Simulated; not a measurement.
Task: Species: Ac I. Configuration: [Rn] 6d1 7s2. Method: Dirac Kohn-Sham, Slater X-alpha with alpha = 0.803, spin-unpolarised, spherical densities, point nucleus; open shells are shared between the two j in proportion to 2j + 1; computed with a radial shooting solver on a logarithmic mesh with Libxc functionals. Some entries of the table are withheld. Estimate them.

orbital  occ.  eigenvalue (eV)  <1/r> (bohr^-1)
1s1/2       2        -107016.4              (1)
2s1/2       2        -19766.46            29.14
2p1/2       2              (2)            29.05
2p3/2       4              (3)            21.95
3s1/2       2        -4937.389            10.63
3p1/2       2        -4610.739            10.54
3p3/2       4        -3864.758            8.663
3d3/2       4        -3339.078            8.570
3d5/2       6        -3184.868            8.180
4s1/2       2              (4)            4.553
4p1/2       2        -1084.627            4.443
4p3/2       4        -892.8809            3.795
4d3/2       4        -657.6498              (5)
4d5/2       6        -621.9986              (6)
4f5/2       6        -312.9214              (7)
4f7/2       8        -303.8839              (8)
5s1/2       2        -265.6896            1.996
5p1/2       2              (9)            1.883
5p3/2       4             (10)            1.645
5d3/2       4         -86.0549            1.416
5d5/2       6         -79.7172            1.365
6s1/2       2         -41.4641           0.8356
6p1/2       2         -25.9347           0.7348
6p3/2       4         -18.9325           0.6374
7s1/2       2          -3.8823           0.2957
6d3/2     0.4          -2.5441           0.3906
6d5/2     0.6          -2.1276           0.3686

Result: 
(1) 1s1/2 <1/r> (bohr^-1): 116.0
(2) 2p1/2 eigenvalue (eV): -19050.81
(3) 2p3/2 eigenvalue (eV): -15788.33
(4) 4s1/2 eigenvalue (eV): -1230.694
(5) 4d3/2 <1/r> (bohr^-1): 3.614
(6) 4d5/2 <1/r> (bohr^-1): 3.477
(7) 4f5/2 <1/r> (bohr^-1): 3.198
(8) 4f7/2 <1/r> (bohr^-1): 3.146
(9) 5p1/2 eigenvalue (eV): -210.3737
(10) 5p3/2 eigenvalue (eV): -166.8706

Run time: the calculation behind this took 0.25 s on one thread (processor not recorded).
